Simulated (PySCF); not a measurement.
Molecular orbitals of AtN⁺

BLYP at R = 2.054 Å; At cc-pVDZ-PP with ECP60, N cc-pVDZ; scalar-relativistic core potentials (PySCF 2.14). State: ²Π (doublet), unpaired electrons π ↑. Only the outer orbitals are listed, counted within each symmetry, core potentials removing the inner ones.

```
spin  orbital  occ.  ε (eV)  on At (%)          main shells (%)
   α       5σ     1  -29.10         60          58 At s, 35 N s
   α       6σ     1  -24.95         45          56 N s, 39 At s
   α       7σ     1  -16.00         38   52 N p, 37 At p, 9 N s
   α       3π     1  -15.46         48          52 N p, 47 At p
   α       3π     1  -15.45         40          60 N p, 39 At p
   α       4π     1  -12.96         62          61 At p, 38 N p
   α       4π     0  -12.97         54          53 At p, 46 N p
   α       8σ     0   -9.65         66          59 At p, 36 N p
   α       9σ     0   -0.22        102                  95 At s
   β       5σ     1  -28.70         75          73 At s, 21 N s
   β       6σ     1  -23.89         34  66 N s, 25 At s, 8 At p
   β       7σ     1  -15.51         41  47 N p, 40 At p, 12 N s
   β       3π     1  -15.14         77          76 At p, 23 N p
   β       3π     1  -14.44         79          79 At p, 21 N p
   β       4π     0  -12.16         26          74 N p, 24 At p
   β       4π     0  -11.28         24          76 N p, 21 At p
   β       8σ     0   -9.30         61          53 At p, 41 N p
```

Which are the highest filled and the lowest empty level, where do they sit, and how wide is the gap?

Highest filled α 4π at -12.96 eV (in %: 61 At p, 38 N p); lowest empty α 4π at -12.97 eV (in %: 53 At p, 46 N p); the gap at BLYP is -0.01 eV. Both belong to one degenerate shell, split only by its one-sided filling, so this is no excitation gap.

```json
{
  "bond order (Mayer)": "2.18",
  "⟨S²⟩": "0.844",
  "charge on At (Mulliken, basis-dependent)": "1.02",
  "charge on At (Löwdin, basis-dependent)": "1.08",
  "dipole moment (positive dipole points towards N; it is taken about the centre of mass and depends on that origin)": "-0.65 D"
}
```

Shares are Mulliken populations and can fall outside 0 to 100 %.

These are scalar-relativistic numbers at best; spin–orbit coupling would shift them, the dissociation energy most. The state was picked by a PBE0 search and need not be the measured ground state.
